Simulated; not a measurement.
# One arrangement of a pair

The pair of K⁺ (SMILES [K+], atom 1) and CO₂ (SMILES O=C=O, atoms 2–4), both closed shells, in one local arrangement (a lower one may exist), relaxed at PBE0-D4/def2-TZVP:

```xyz
4
angstrom
K -0.0849 -0.1048 -2.8877
O -0.0058 -0.0072 -0.1966
C 0.0285 0.0352 0.9706
O 0.0621 0.0767 2.1137
```

Computed with an electronic-structure code (basis: def2-TZVPPD, with def2-QZVPPD for the basis limit); correlated methods freeze the cores. The outer core shell of Li, Na, Mg and K is correlated. The def2 sets are not built for correlating such inner shells, so the correlated values are less sure here. B3LYP uses VWN-RPA correlation. Extrapolation: Hartree–Fock as exp(−7.88 √X), correlation as X^−2.97. Interaction energies count from these two fragments, frozen as in the pair, with the counterpoise correction; negative means bound.

Question: What is the interaction energy by CCSD(T) at an estimated basis limit (MP2 extrapolated from triple and quadruple zeta, plus CCSD(T) − MP2 in triple zeta)? (Judge from chemistry; the value comes from the calculation.)

Answer: The calculation gives: -38.1 kJ/mol. Hartree–Fock alone gives -35.8 kJ/mol at the basis limit. It counts from the two fragments frozen as in the pair.

The same quantity by other methods in triple zeta, and each one's difference from that estimate:
```
   method  E_int (kJ/mol)  difference
   PBE-D4           -37.6         0.5
revPBE-D4           -35.1         2.9
  BLYP-D4           -38.3        -0.3
r2SCAN-D4           -36.4         1.7
   B97M-V           -37.3         0.7
  PBE0-D4           -37.9         0.2
 B3LYP-D4           -39.5        -1.4
 HSE06-D4           -37.9         0.2
  wB97X-V           -38.0         0.1
  wB97M-V           -38.0         0.0
   B2PLYP           -36.4         1.6
       HF           -35.4         2.6
      MP2           -35.8         2.3
     CCSD           -36.2         1.9
  CCSD(T)           -35.9         2.2
```
Differences are method less estimate.

Question: Which atoms make the shortest contact between the fragments?

Answer: K1 and O2, 2.69 Å apart.

Energy to bend the free fragments (PBE0-D4 minima) into their shapes in the pair, CCSD(T)/def2-TZVPPD: CO₂ 1.4 kJ/mol. This must be added to the interaction energy to get the binding energy from relaxed fragments.

Basis-set superposition shift (counterpoise-corrected less uncorrected): CCSD(T) 4.1; MP2 3.8; HF 0.4; PBE0-D4 0.8; wB97M-V 0.7 kJ/mol.

The T1 diagnostic stays at or below 0.019.

For scale, one of the runs: CCSD(T)/def2-TZVPPD, 153 basis functions, launched by `dft run in.yaml --threads 2 --pin off --events-out ev --progress --plain --max-ram 5222MiB`. Time: 24 s of wall clock on 2 CPU threads of an Arm Neoverse V1; the host was shared. Peak host memory: 1.1 GiB.
